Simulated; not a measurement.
The numbers below are computed, except where a source is named.
All-electron atom: Lr XVI in [Xe] 4f14 5d10 5f8 6s1.5 6d0.5 (fractional occupations, a model configuration). Level of theory: scalar-relativistic Kohn-Sham, BLYP, spin-polarised, spherical densities, point nucleus; open shells are filled with parallel spins first (spin-orbit coupling, left out, can overturn this in heavy ions) (a radial shooting solver on a logarithmic mesh with Libxc functionals).

Local quantities along the radius. ELF = 1/(1 + alpha^2) is the electron localisation function; alpha = (tau - tau_W)/tau_unif compares the Pauli kinetic energy density with that of the uniform gas (summed over spins). tau is taken from the large components.

```
   r/bohr * ELF (the largest magnitude, 0.999, reaches the edge; | marks zero)
  0.00134 |                                                      *
 0.001787 |                                                      *
 0.002384 |                                                      *
 0.003179 |                                                      *
  0.00424 |                                                      *
 0.005656 |                                                    *
 0.007543 |                                                *
  0.01006 |                                    *
  0.01342 |                    *
   0.0179 |                  *
  0.02387 |                              *
  0.03184 |                                        *
  0.04246 |                                    *
  0.05618 |                     *
  0.07494 |                       *
  0.09995 |                                     *
   0.1333 |                              *
   0.1778 |                 *
   0.2371 |                                   *
   0.3163 |                                  *
   0.4218 |               *
   0.5626 |                                *
   0.7504 |                                  *
    1.001 |                      *
    1.335 |        *
     1.78 | *
    2.375 *
    3.167 *
```

On this mesh the ELF has minima near r = 0.015, 0.065, 0.18, 0.42 bohr, which separate the shells, and maxima near 0.037 (0.74), 0.100 (0.69), 0.27 (0.71), 0.65 (0.68).

Self-consistent cycle (total energy in hartree, residual of the potential): 1: -37290.10707, 7e+01; 2: -37426.08640, 4e+01; 3: -37479.97761, 3e+00; 4: -37479.76684, 3e+00; 5: -37479.91512, 2e-01; 6: -37479.92203, 6e-02; 7: -37479.92312, 1e-02; 8: -37479.92340, 2e-04; 9: -37479.92342, 6e-06; 10: -37479.92342, 2e-06; 11: -37479.92342, 1e-06; 12: -37479.92342, 8e-07; 13: -37479.92342, 8e-09.

Cost: the run behind this took 0.48 s of wall time on one thread (processor not recorded).
